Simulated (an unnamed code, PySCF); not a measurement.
Te(Et)(SMe) (C3H8STe), SMILES CC[Te]SC. Atoms are numbered in the order given.

```xyz
13

Te    -0.1189    -0.1053     0.8708
C     -0.6240    -1.8594    -0.3141
C     -1.1671    -1.5373    -1.6876
H     -1.3555    -2.3939     0.3138
H      0.2877    -2.4707    -0.3645
H     -0.4324    -0.9547    -2.2652
H     -2.1009    -0.9575    -1.6321
H     -1.3721    -2.4639    -2.2493
S      1.2371     0.9864    -0.7866
C      0.0672     2.0996    -1.6211
H     -0.7338     1.5433    -2.1259
H      0.6578     2.6431    -2.3747
H     -0.3656     2.8237    -0.9181
```

The structure is a stationary point at PBE0-D3(BJ)/def2-SVP. The def2 effective core potentials stand for the cores of Te; spin–orbit coupling is left out. One conformer was computed; it need not be the lowest.

Two levels are set side by side: PBE-D3(BJ)/def2-SVP (unnamed code) and PBE0-D3(BJ)/def2-SVP (unnamed code). Each level has its own optimised geometry; the coordinates shown are those of the second. Frequencies come from the Hessian of PySCF at each geometry. Differences are taken from unrounded values.

```
quantity                            PBE0-D3(BJ)  PBE-D3(BJ)  PBE-D3(BJ) minus PBE0-D3(BJ)
----------------------------------  -----------  ----------  ----------------------------
mean bond length (Å)                      1.393       1.405                         0.012
bond Te1–C2 (Å)                           2.176       2.208                         0.031
bond Te1–S9 (Å)                           2.404       2.426                         0.022
bond C2–C3 (Å)                            1.512       1.518                         0.007
bond S9–C10 (Å)                           1.818       1.835                         0.017
bond C2–H4 (Å)                            1.102       1.110                         0.008
bond C2–H5 (Å)                            1.099       1.107                         0.008
bond C3–H6 (Å)                            1.101       1.110                         0.009
bond C3–H7 (Å)                            1.101       1.109                         0.008
bond C3–H8 (Å)                            1.103       1.111                         0.009
bond C10–H11 (Å)                          1.098       1.106                         0.008
bond C10–H12 (Å)                          1.101       1.110                         0.009
bond C10–H13 (Å)                          1.098       1.106                         0.008
highest harmonic wavenumber (cm⁻¹)         3192        3099                           -93
mean harmonic wavenumber (cm⁻¹)            1390        1344                           -47
zero-point energy (kcal/mol)              65.59       63.38                         -2.20
```

Exact exchange shortens and stiffens bonds; PBE has none. Differences between two approximate levels are no errors against the true value.
